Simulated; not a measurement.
All-electron atom: Th XXIII in [Xe] 4f14 (the NIST ground configuration).

Method: Dirac Kohn-Sham, PBE, spin-unpolarised, spherical densities, finite nucleus; Fermi nuclear charge, rms radius 5.7848 fm; computed with a radial shooting solver on a logarithmic mesh with Libxc functionals.

Energy parts (hartree):
| part | energy |
|---|---|
| total | -26345.7525 |
| kinetic | 31894.1165 |
| electron-nucleus | -66367.8792 |
| Hartree | 8568.0963 |
| exchange-correlation | -440.0861 |

Orbitals (lengths in bohr, moments of r in powers of bohr; <r^-3> diverges for s and p1/2; r(90%) holds 90 % of the orbital's charge):
orbital	occ.	eigenvalue (hartree)	<r^-3>	r(90%)	<r>
1s1/2	2	-4048.935	-	0.0261	0.01411
2s1/2	2	-765.3448	-	0.0923	0.05847
2p1/2	2	-738.8502	-	0.0801	0.04745
2p3/2	4	-612.6735	32630	0.0933	0.05740
3s1/2	2	-205.4386	-	0.224	0.1520
3p1/2	2	-193.2673	-	0.216	0.1429
3p3/2	4	-164.3200	8031	0.241	0.1608
3d3/2	4	-144.6745	1427	0.216	0.1388
3d5/2	6	-138.7241	1112	0.223	0.1441
4s1/2	2	-64.93128	-	0.473	0.3304
4p1/2	2	-59.44682	-	0.477	0.3288
4p3/2	4	-51.91421	2115	0.526	0.3641
4d3/2	4	-43.06557	351.8	0.534	0.3609
4d5/2	6	-41.65966	267.4	0.549	0.3714
4f5/2	6	-30.04573	65.73	0.557	0.3599
4f7/2	8	-29.68017	61.77	0.564	0.3650
5s1/2	2	-26.99972	-	0.928	0.6633
5p1/2	2	-24.77740	-	0.960	0.6825
5p3/2	4	-22.70918	595.5	1.04	0.7404
5d3/2	0	-19.24068	92.55	1.12	0.7870
5d5/2	0	-18.87140	71.16	1.14	0.8031
6s1/2	0	-14.84184	-	1.58	1.151

The highest occupied level is 5p3/2 at -617.95 eV. The density falls to 0.001 e/bohr^3 at r = 1.64 bohr. Summed over all electrons, <r^2> = 9.751 bohr^2, which gives a Langevin (diamagnetic) susceptibility term of -7.72 x 10^-6 cm^3/mol. The electron density at the nucleus is 5.217e+06 e/bohr^3.

Run time: the calculation behind this took 0.15 s on one thread (processor not recorded).
